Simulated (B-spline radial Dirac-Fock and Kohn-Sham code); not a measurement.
Bk²⁺: photoemission with Mg Kα (1253.6 eV) photons

System: Bk²⁺ in the configuration [Rn] 5f9.

Method: the independent-particle Dirac-Slater model, thresholds from Dirac-Fock. Computed with a radial finite-basis atomic code. The asymmetry parameter β is from the dipole term alone. Kinetic energies are from the vacuum level. Open shells are spread statistically over j, without multiplet splitting.

```
subshell  electrons  binding (eV)  kinetic (eV)  σ (kb)      β
   4d3/2          4         978.4         275.2     192  -0.11
   4d5/2          6         921.8         331.8     312   0.33
   4f5/2          6         531.6         722.0     597   0.72
   4f7/2          8         516.7         736.9     768   0.76
      5s          2         423.9         829.7    14.1   1.38
   5p1/2          2         346.8         906.8    11.0   0.96
   5p3/2          4         269.3         984.3    47.5   1.04
   5d3/2          4         154.1        1099.5    49.5   0.80
   5d5/2          6         142.5        1111.1    74.9   1.14
   5f5/2       3.86         21.84        1231.8    32.6   1.00
   5f7/2       5.14         20.31        1233.3    40.8   1.02
      6s          2         76.79        1176.8    3.18   1.46
   6p1/2          2         52.18        1201.4    2.17   1.16
   6p3/2          4         39.39        1214.2    7.44   1.16
```

Branching ratios of the spin-orbit partners (statistical value in brackets): 4d 1.62 (1.50), 4f 1.29 (1.33), 5p 4.31 (2.00), 5d 1.51 (1.50), 5f 1.25 (1.33), 6p 3.44 (2.00).
